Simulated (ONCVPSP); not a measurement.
# Transferability test, ONCV potential for Ac (Z = 89)

actinium, optimised norm-conserving Vanderbilt (ONCV), made with ONCVPSP 4.0.1 (LDA (Perdew-Zunger), scalar-relativistic). Core [Xe] 4f14 5d10, reference 6s2 6p6 6d1 7s2. Waves: 6s+7s: rc 3.05 bohr, ncon 4, nbas 7, qcut 3.1 1/bohr, 2 projectors; 6p: rc 2.05 bohr, ncon 4, nbas 8, qcut 4.7 1/bohr, 2 projectors, debl 0.9 Ha; 6d: rc 3.05 bohr, ncon 5, nbas 9, qcut 3.6 1/bohr, 2 projectors, debl 3.4 Ha; f scattering state at 0.15 Ha: rc 2.60 bohr, ncon 4, nbas 7, qcut 4.5 1/bohr, 2 projectors, debl 0.5 Ha. Local part: polynomial inside 1.60 bohr (lpopt 5, dvloc0 6 Ha). Core correction: Teter function fitted to the true core (icmod 2), fcfact 0.6.

In the f channel the program set the typed energies aside and used -0.004, 0.496 Ha.

Energies are relative to the spin-unpolarised reference configuration 6s2 6p6 6d1 7s2; without spin polarisation the order of configurations can differ from experiment. Not all tests gave a result: 1 of 4 tests not solved or not reliable.

```tsv
valence configuration	charge	ΔE all-electron (eV)	error AE − PS (meV)
6s2 6p6 6d1 7s1	+1	6.459	-4.1
6s2 6p6 6d1 7s0	+2	17.986	-21
6s2 6p6 6d1 7s0 7p2	0	6.043	-13
```

Timing: the ONCVPSP run behind this took 4.2 s (wall time) on one thread (processor not recorded).
